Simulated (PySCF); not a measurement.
Lowest empty level (eV) of eight molecules of H, C, N, O, S and their like: PBE beside ωB97X, computed with PySCF for isolated molecules in the bases named; differences from unrounded values. The eight are the first of their class met in an unordered collection, after screening for sound electronic states; none was chosen by its value. Each molecule has one DFT geometry for both levels.

| molecule | basis | ωB97X |
|---|---|---|
| thiourea (CH4N2S), SMILES NC(N)=S | def2-TZVPD | 1.57 |
| diphosphane (H4P2), SMILES PP | def2-TZVPD | 1.48 |
| but-3-ene-1-selenol (C₄H₈Se), SMILES C=CCC[SeH] | def2-TZVP | 1.78 |
| (E)-3-methoxyprop-2-en-1-amine (C4H9NO), SMILES O(/C=C/CN)C | def2-TZVP | 2.90 |
| cyclopropanecarbaldehyde (C4H6O), SMILES C(C1CC1)=O | def2-TZVP | 1.51 |
| C4H6OSe, SMILES O=C1CC[C@@H]1[SeH] | def2-TZVP | 0.84 |
| CH4OSe2, SMILES CO[Se][SeH] | def2-TZVP | 0.77 |
| 2-methoxybut-1-en-3-yne (C5H6O), SMILES C#CC(=C)OC | def2-TZVP | 1.34 |

Q: Estimate the PBE values and say how PBE differs from ωB97X over the set. (An estimate is asked for; the answer gives what the named calculation found.)

A: 
```
molecule                                                       PBE  difference
-----------------------------------------------------------  -----  ----------
thiourea (CH4N2S), SMILES NC(N)=S                            -1.33       -2.90
diphosphane (H4P2), SMILES PP                                -1.27       -2.74
but-3-ene-1-selenol (C₄H₈Se), SMILES C=CCC[SeH]              -1.29       -3.08
(E)-3-methoxyprop-2-en-1-amine (C4H9NO), SMILES O(/C=C/CN)C  -0.21       -3.11
cyclopropanecarbaldehyde (C4H6O), SMILES C(C1CC1)=O          -1.92       -3.42
C4H6OSe, SMILES O=C1CC[C@@H]1[SeH]                           -2.39       -3.24
CH4OSe2, SMILES CO[Se][SeH]                                  -2.12       -2.89
2-methoxybut-1-en-3-yne (C5H6O), SMILES C#CC(=C)OC           -1.66       -3.00
```
PBE lies below ωB97X in 8 and above it in 0 of the eight; the mean signed difference is -3.05 and the largest -3.42 eV.
